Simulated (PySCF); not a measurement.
Screening by computed properties: pick the candidate that meets the target.

Species are written as SMILES; each is one conformer at its optimised geometry, gas phase, non-relativistic unless stated. Electronic properties by PySCF.

The conformers computed, where there is a choice (atom-mapped SMILES and torsion angles):
- `[CH2:1]=[C:2]=[CH:3][C:4](=[O:5])[O:6][CH3:7]`: C2–C3–C4–O5 0°, C3–C4–O6–C7 180°
- `[Cl:1][B:2]([Cl:3])[c:4]1[cH:5][cH:6][cH:7][o:8]1`: Cl1–B2–C4–C5 0°

**Question.** Wanted: dipole moment below 1.3 D (CAM-B3LYP/def2-SVPD) and lowest singlet excitation above 4 eV (TDDFT CAM-B3LYP/def2-SVPD), at PBE0-D3(BJ)/def2-SVP geometries. Which candidate meets both?
A. `C(=CC(OC)=O)=C`
B. `C#[C][Ge@H]([CH3])[C]#CC`
C. `O=C1C=CC(Cl)=CC1=O`
D. `ClB(Cl)c1ccco1`

**Answer.** B. Computed values:
```csv
species,dipole moment,lowest singlet excitation
C#[C][Ge@H]([CH3])[C]#CC,1.15 D,6.02 eV
C(=CC(OC)=O)=C,1.51 D,5.16 eV
ClB(Cl)c1ccco1,3.06 D,4.87 eV
O=C1C=CC(Cl)=CC1=O,4.79 D,2.15 eV
```

Time and hardware: 4 timed runs behind this (TDDFT CAM-B3LYP/def2-SVPD; inputs of 11 to 15 atoms) took 71 s to 9 min of wall time each, on one thread of Arm Neoverse N1 (where recorded). Some hosts were shared with other jobs, which can slow a run.
